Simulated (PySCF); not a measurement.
How exact exchange moves a shielding

Molecule: SMILES [O]1[GeH]([SH])[O]CC1, C2H6GeO2S.

Geometry:
| atom | x (Å) | y (Å) | z (Å) |
| --- | --- | --- | --- |
| S1 | 2.820 | 0.976 | 0.784 |
| Ge2 | 0.940 | 1.039 | -0.359 |
| O3 | -0.582 | 1.108 | 0.580 |
| C4 | -1.151 | -0.183 | 0.604 |
| C5 | -0.765 | -0.910 | -0.688 |
| O6 | 0.575 | -0.590 | -1.003 |
| H7 | 2.518 | -0.221 | 1.335 |
| H8 | 1.001 | 2.194 | -1.362 |
| H9 | -0.785 | -0.749 | 1.484 |
| H10 | -2.246 | -0.094 | 0.696 |
| H11 | -0.855 | -2.002 | -0.571 |
| H12 | -1.435 | -0.599 | -1.513 |

GIAO shieldings (ppm, equivalent atoms averaged) in PySCF 2.14 on the PBE0-D3(BJ)/def2-SVP geometry, basis pcSseg-1, gas phase, non-relativistic:

```tsv
functional	exact exchange (%)	σ(S1)	σ(Ge2)	σ(O3/O6)	σ(C4/C5)
BLYP	0	610.8	1124.2	243.3	103.6
BP86	0	629.7	1128.7	248.6	109.1
PBE	0	635.8	1138.9	248.6	109.6
B3LYP	20	640.9	1182.4	263.8	109.9
PBE0	25	670.7	1213.1	272.8	116.7
mPW1PW91	25	665.6	1207.2	272.0	115.8
HF	100	736.6	1433.4	323.3	130.5
```

(1) Fit each shielding as a line in the percentage of exact exchange.

(2) What does the line predict for BHandHLYP (50 %), and what does the run give?

Results:

(1) σ(S1) = 628.6 + 1.12 x (rms 10.5 ppm); σ(Ge2) = 1130.3 + 3.03 x (rms 5.8 ppm); σ(O3/O6) = 248.9 + 0.76 x (rms 3.3 ppm); σ(C4/C5) = 108.0 + 0.23 x (rms 2.5 ppm). The functionals also differ in their semilocal parts, which the line can't hold; Hartree–Fock has no correlation at all.

(2) σ(S1): 684.6 predicted, 679.3 computed; σ(Ge2): 1281.8 predicted, 1276.4 computed; σ(O3/O6): 286.9 predicted, 289.2 computed; σ(C4/C5): 119.5 predicted, 118.0 computed ppm.

Timing: 8 timed runs behind this (inputs of 12 atoms) took 10 to 23 s of wall time each (median 18 s), on one thread of Arm Neoverse V2. For example: HF/pcSseg-1 NMR shielding, 10 s; PBE0/pcSseg-1 NMR shielding, 18 s; mPW1PW91/pcSseg-1 NMR shielding, 18 s; B3LYP/pcSseg-1 NMR shielding, 18 s; PBE/pcSseg-1 NMR shielding, 23 s; BP86/pcSseg-1 NMR shielding, 23 s. Each time covers all that its run computed. The hosts were shared with other jobs, which can slow a run.
